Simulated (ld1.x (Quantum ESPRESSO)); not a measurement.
# Building the PAW potential for francium (Fr) (LDA (PZ), scalar-relativistic).

The input file (ld1.x (Quantum ESPRESSO) 7.5):

```
&input
   title='Fr', zed=87., rel=1, dft='PZ', iswitch=3,
   config='[Rn] 6d0 7s0.5 7p0.5',
   nld=3, rlderiv=5.10, eminld=-4.0, emaxld=5.0, deld=0.02
 /
 &inputp
   pseudotype=3, lpaw=.true., tm=.true., lloc=-2, rcloc=2.50,
   nlcc=.false.,
   which_augfun='BESSEL', rmatch_augfun=0.85,
   file_pseudopw='Fr.UPF', file_wfcaegen='ae.wfc', file_wfcncgen='nc.wfc', file_beta='beta', file_chi='chi', file_wfcusgen='us.wfc'
 /
6
6S  1  0   2.00   0.00  2.40  2.65  0.0
7S  2  0   0.50   0.00  2.40  2.65  0.0
6P  2  1   6.00   0.00  0.80  1.00  0.0
7P  3  1   0.50   0.00  0.80  1.00  0.0
6D  3  2   0.00   0.00  3.50  4.70  0.0
6D  3  2   0.00   0.70  3.50  4.70  0.0
 &test
   configts(1)='6s2 6p6 6d0 7s0.5 7p0.5'
 /
```

Command:

```bash
ld1.x < Fr.in > Fr.out
```

Output (shortened: banner, matrices, multipoles, cross overlaps and the repeated all-electron block are left out):

```
[... start of the log left out ...]
     s(4D/4D) =  1.000000  <r> =   0.3916  <r2> =    0.1766  r(max) =   0.3576
     s(6S/6S) =  1.000000  <r> =   1.7572  <r2> =    3.4637  r(max) =   1.5826
     s(5D/5D) =  1.000000  <r> =   1.0347  <r2> =    1.2229  r(max) =   0.9131
     s(4F/4F) =  1.000000  <r> =   0.3972  <r2> =    0.1864  r(max) =   0.3156
     s(6P/6P) =  1.000000  <r> =   2.2527  <r2> =    5.7637  r(max) =   1.9330
     s(6D/6D) =  1.000000  <r> =   6.1617  <r2> =   47.6989  r(max) =   3.8927
     s(7S/7S) =  1.000000  <r> =   5.3152  <r2> =   32.2259  r(max) =   4.4110
     s(7P/7P) =  1.000000  <r> =   8.1597  <r2> =   75.7711  r(max) =   6.9178

     ------------------------ End of All-electron run ------------------------

     --------------------- Generating PAW atomic setup --------------------

      Generating local potential from pseudized AE potential:
      Matching radius rcloc =   2.5000
      Enforcing V''(0)=0 (lloc=-2)

      Local pseudo, rcloc= 2.482 Estimated cut-off energy=     5.21 Ry

      Computing core charge for PAW:

       r > 1.40 : true rho core
       r < 1.40 : rho core = a sin(br)/r    a=  10.83  b=   1.93

      Integrated core pseudo-charge :  10.14
      Wfc-us  6S rcutus= 2.675  Estimated cut-off energy=     7.62 Ry
      Wfc-us  7S rcutus= 2.675  Estimated cut-off energy=    15.09 Ry
      Wfc-us  6P rcutus= 1.009  Estimated cut-off energy=   234.30 Ry
           1        1288        1287   100.39293952668399

 %%%%%%%%%%%%%%%%%%%%%%%%%%%%%%%%%%%%%%%%%%%%%%%%%%%%%%%%%%%%%%%%%%%%%%%%%%%%%%
     Error in routine compute_chi (1):
     n is too large
 %%%%%%%%%%%%%%%%%%%%%%%%%%%%%%%%%%%%%%%%%%%%%%%%%%%%%%%%%%%%%%%%%%%%%%%%%%%%%%

     stopping ...
```

The run stopped because near the origin the numerical χ = (ε − T − V_loc)φ did not join its small-r series within 0.05 bohr.

The run took about 0.15 s on one core of a shared server CPU.
